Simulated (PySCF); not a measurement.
Electron correlation in Cf(84+) (californium, charge +84)

[Ne] 3s2 3p2, high-spin 3P determinant. All numbers are calculated (PySCF 2.14, the spin-free X2C one-electron Hamiltonian (Gaussian nucleus), in an uncontracted even-tempered set (16 s from 32 bohr⁻², ratio 2.5; 13 p from 41 bohr⁻², ratio 2.5; 4 d from 150 bohr⁻², ratio 2.7; 4 f from 230 bohr⁻², ratio 2.7)). Frozen: 1s2; 12 electrons correlated; the 18 highest virtual orbitals of each spin left out.

| level | correlation energy (mhartree) |
| --- | --- |
| CCSD | -583.46 |
| (T) | -0.19 |
| CCSD(T) | -583.65 |

Diagnostics: T1 = 0.00010, D1 = 0.0004, largest double amplitude 0.015.

Is a single reference adequate?

Yes, within this model without spin-orbit coupling: T1 lies below 0.03 and no double amplitude reaches 0.07.

At this charge the one-electron X2C treatment keeps the bare 1/r₁₂, with no two-electron picture change or Breit term. The effect here is smaller than on the frozen 1s shell; and a scalar Hamiltonian misses the large spin-orbit splitting of the p shells, which matters for ns² → np² pairs.

Spin-orbit coupling is strong in this species, so the high-spin LS determinant is a model state.
